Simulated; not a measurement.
Values are calculated unless marked as measured or tabulated.
Species: F+. Configuration: [He] 2s2 2p4 (the NIST ground configuration).

Code: a radial shooting solver on a logarithmic mesh with Libxc functionals. Model: non-relativistic Kohn-Sham, BLYP, spin-unpolarised, spherical densities, point nucleus.

Energy parts (eV):
total: -2694.736
kinetic: 2688.845
electron-nucleus: -6310.447
Hartree: 1193.267
exchange-correlation: -266.401

Orbitals (lengths in bohr, moments of r in powers of bohr; r(max) is where P^2 peaks):
1s: occ. 2; eigenvalue (eV) -684.2524; <1/r> 8.615; <r^2> 0.04206; r(max) 0.1146
2s: occ. 2; eigenvalue (eV) -47.1638; <1/r> 1.515; <r^2> 1.120; r(max) 0.7517
2p: occ. 4; eigenvalue (eV) -28.3320; <1/r> 1.377; <r^2> 1.249; r(max) 0.6775

The highest occupied level is 2p at -28.332 eV. Virial ratio -V/T = 2.00219.

Timing: the run behind this needed 0.06 s of wall time on one thread (processor not recorded).
